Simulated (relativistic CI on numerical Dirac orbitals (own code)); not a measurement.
Inner-shell lines of Cm⁷⁶⁺

These numbers are calculated, not measured: Dirac-Coulomb-Breit CI, separate exchange-only KLI orbitals for each configuration, model QED, unscaled Slater integrals (own radial code, finite nucleus).

Configurations in the expansion (outside the closed core 1s2 2p6 3s2 3p6): 2s2 3d2, 2s 3d2 4p. Levels of other configurations are missing.

The table holds the strongest lines. The upper levels have an inner-shell vacancy. Auger decay, open to those above the ionisation limit, is not computed, and radiative decays to configurations outside the model are missing too. Absolute energies can be off by a few tenths of a per cent, so close lines can change order. LS names give the leading component, which can be well under half, for lower levels too. Brackets number the levels in order of energy.

| E (eV) | Upper | Lower | A (s⁻¹) | gA (s⁻¹) |
| --- | --- | --- | --- | --- |
| 24787.6 | 2s 3d2 4p 3G°_3 [11] | 2s2 3d2 3F_2 [1] | 4.81e+14 | 3.37e+15 |
| 24790.8 | 2s 3d2 4p 5G°_4 [16] | 2s2 3d2 3F_3 [3] | 4.60e+14 | 4.14e+15 |
| 24791.2 | 2s 3d2 4p 3G°_5 [21] | 2s2 3d2 1G_4 [5] | 4.78e+14 | 5.26e+15 |
| 24795.8 | 2s 3d2 4p 3F°_4 [24] | 2s2 3d2 1G_4 [5] | 2.37e+14 | 2.14e+15 |
| 24798.6 | 2s 3d2 4p 3G°_5 [43] | 2s2 3d2 3F_4 [7] | 4.79e+14 | 5.27e+15 |
| 24799.3 | 2s 3d2 4p 3G°_3 [23] | 2s2 3d2 3P_2 [4] | 2.98e+14 | 2.08e+15 |
| 24803.8 | 2s 3d2 4p 3D°_3 [45] | 2s2 3d2 1D_2 [8] | 4.83e+14 | 3.38e+15 |
| 24805.8 | 2s 3d2 4p 3H°_4 [26] | 2s2 3d2 1G_4 [5] | 2.54e+14 | 2.29e+15 |
| 24810.2 | 2s 3d2 4p 3G°_3 [29] | 2s2 3d2 1G_4 [5] | 4.50e+14 | 3.15e+15 |
| 24823.1 | 2s 3d2 4p 3D°_3 [46] | 2s2 3d2 3F_4 [7] | 4.80e+14 | 3.36e+15 |
| 24824.7 | 2s 3d2 4p 3G°_4 [47] | 2s2 3d2 3F_4 [7] | 2.65e+14 | 2.39e+15 |
| 25272.5 | 2s 3d2 4p 3F°_2 [37] | 2s2 3d2 3F_2 [1] | 4.70e+14 | 2.35e+15 |
| 25273.1 | 2s 3d2 4p 3G°_3 [38] | 2s2 3d2 3F_2 [1] | 3.54e+14 | 2.48e+15 |
| 25278.4 | 2s 3d2 4p 3G°_4 [56] | 2s2 3d2 3F_3 [3] | 2.56e+14 | 2.30e+15 |
| 25279.8 | 2s 3d2 4p 3F°_4 [84] | 2s2 3d2 3F_4 [7] | 3.10e+14 | 2.79e+15 |
| 25282.4 | 2s 3d2 4p 3D°_3 [85] | 2s2 3d2 3F_4 [7] | 3.72e+14 | 2.60e+15 |
| 25283.3 | 2s 3d2 4p 1F°_3 [71] | 2s2 3d2 1G_4 [5] | 4.48e+14 | 3.14e+15 |
| 25285.1 | 2s 3d2 4p 1G°_4 [73] | 2s2 3d2 1G_4 [5] | 2.34e+14 | 2.11e+15 |
| 25288.8 | 2s 3d2 4p 3H°_5 [75] | 2s2 3d2 1G_4 [5] | 3.72e+14 | 4.09e+15 |
| 25301.2 | 2s 3d2 4p 3G°_5 [91] | 2s2 3d2 3F_4 [7] | 3.70e+14 | 4.07e+15 |

The calculation behind this took 0.14 s on one thread (processor not recorded).
